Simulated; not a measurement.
Values are calculated unless marked as measured or tabulated.
Q: Coulomb parameter of the 5d shell of the iridium ion Ir+ in the model configuration [Xe] 4f14 5d7 6s1, as a second difference U = [E(n + 1) + E(n - 1) - 2 E(n)] / (1)^2 with all orbitals relaxed. "Bare": the charge of the atom changes with n. "Screened": the 6s shell takes up the change at fixed total charge, which measures U(5d,5d) + U(6s,6s) - 2 U(5d,6s). Code: a radial shooting solver on a logarithmic mesh with Libxc functionals. Model: scalar-relativistic Kohn-Sham, SCAN, spin-unpolarised, spherical densities, finite nucleus; meta-GGA in the generalised Kohn-Sham scheme; Fermi nuclear charge, rms radius 5.4032 fm. Estimate both.

A: U(bare) = 10.791 eV, U(screened by 6s) = 0.653 eV, against the Slater integral F0(5d,5d) = 14.805 eV with frozen orbitals.

Cost: 5 timed runs behind this took 0.09 to 0.11 s of wall time each (median 0.1 s), on one thread (processor not recorded).
